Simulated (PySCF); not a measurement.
Compound: [Nb(PH3)(CO)5]-, C₅H₃NbO₅P (charge -1 and singlet state).
SMILES: `[O+]#[C-]->[Nb-](<-[PH3])(<-[C-]#[O+])(<-[C-]#[O+])(<-[C-]#[O+])<-[C-]#[O+]`

The closed-shell ground state was solved at several levels (PySCF, density fitting, gas phase). Geometry: PBE0-D3(BJ)/def2-SVP; no solvent, vibrations or thermal averaging. Atoms past krypton carry effective core potentials; spin–orbit coupling is left out. The geometry's basis has no diffuse functions, a weakness for an anion. No diffuse functions stand in pcSseg-1 (def2-TZVP on Nb), which bears on an anion's orbital energies.

```tsv
level	basis functions	HOMO (eV)	LUMO (eV)	gap (eV)
PBE0/pcSseg-1 (def2-TZVP on Nb)	249	-1.35	2.50	3.85
PBE0/def2-SVPD	297	-1.45	2.34	3.79
```

Question: Estimate the row for wB97X-D/pcSseg-1 (def2-TZVP on Nb), a basis of 249 functions; the other rows only guide the guess.

Answer: HOMO -2.78 eV, LUMO 4.08 eV, gap 6.86 eV.

Question: Over all these levels, which gives the widest orbital gap and which the narrowest?

Answer: wB97X-D/pcSseg-1 (def2-TZVP on Nb) (range-separated hybrid) has the widest, 6.86 eV, and PBE0/def2-SVPD (global hybrid, 25 % exact exchange) the narrowest, 3.79 eV. Functional and basis both differ between the two, so the spread mixes both effects.

Wall time of the runs with 15 atoms in the input: wB97X-D/pcSseg-1 Nb:def2-TZVP NMR shielding, 84 s; PBE0/pcSseg-1 Nb:def2-TZVP NMR shielding, 87 s; TDDFT PBE0/def2-SVPD, 2.2 min. They ran on one thread of Arm Neoverse V1. Each time covers all that its run computed. The hosts were shared with other jobs, which can slow a run.
